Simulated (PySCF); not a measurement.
# Deuteron quadrupole couplings in `C[Si@@H](P)C[SiH3]`

Species: C2H11PSi2.
Geometry (GFN2-xTB, Å), atoms numbered from 1 in this order:
```
atom  x, y, z in Å
C1    -1.5475   -1.2291    0.5626
Si2   -0.8093    0.0545   -0.6304
P3    -1.1029    2.0796    0.3117
C4     1.0613   -0.2143   -0.8795
Si5    2.1248   -0.1382    0.6969
H6    -1.3063   -2.2403    0.2520
H7    -2.6293   -1.1463    0.6095
H8    -1.1627   -1.0875    1.5684
H9    -1.4886   -0.0603   -1.9399
H10   -2.4065    2.2297   -0.1243
H11   -0.6040    2.7809   -0.7719
H12    1.2144   -1.1770   -1.3658
H13    1.4288    0.5384   -1.5774
H14    1.9047    1.1333    1.3864
H15    1.7789   -1.2591    1.5749
H16    3.5366   -0.2553    0.3157
```

Level: PBE0/pcSseg-1 (PySCF, non-relativistic); Q(2H) = 0.00286 b; rigid geometry, the same for H and D, with no vibrational averaging.

Question: Rank these positions by the coupling χzz of a deuteron there, largest first.
A. H10 (P–H hydrogen)
B. H14 (Si–H hydrogen)
C. H12 (methylene hydrogen)
D. H9 (Si–H hydrogen)

Answer: C (217 kHz), A (146 kHz), B (109 kHz), D (102 kHz).

Question: What are Vzz, η and χzz (234.96 MHz × Q × Vzz) at all hydrogens?

Answer: 
```tsv
atom	bonded to	bond length (Å)	Vzz (au)	η	χzz (kHz)
H6	C1	1.085	0.3280	0.01	220
H7	C1	1.086	0.3258	0.01	219
H8	C1	1.086	0.3233	0.01	217
H9	Si2	1.480	0.1519	0.01	102
H10	P3	1.383	0.2174	0.08	146
H11	P3	1.384	0.2160	0.08	145
H12	C4	1.089	0.3228	0.01	217
H13	C4	1.090	0.3203	0.01	215
H14	Si5	1.463	0.1618	0.02	109
H15	Si5	1.465	0.1621	0.01	109
H16	Si5	1.467	0.1605	0.01	108
```

Question: Average by the element that carries the hydrogen.

Answer: on C: 218 kHz over 5 positions, mean bond length 1.087 Å; on Si: 107 kHz over 4 positions, mean bond length 1.469 Å; on P: 146 kHz over 2 positions, mean bond length 1.383 Å.

Question: Give the 2H NMR doublet splittings at H15 for a magnetic field along the z, y and x axes of the gradient: 3χ/2, 3χ(1 + η)/4, 3χ(1 − η)/4.

Answer: With |χ| = 108.9 kHz and η = 0.013: 163, 83 and 81 kHz, to first order and without motion.

Geometry: GFN2-xTB, one conformer, isolated molecule. GFN2-xTB bond lengths can be off by several hundredths of an ångström, more for odd bonds, and the gradients follow them. These gradients aren't converged with respect to the basis.

The run behind these numbers computed NMR shieldings as well. The run took 30 s on one thread of an Arm Neoverse N1 (shared host).
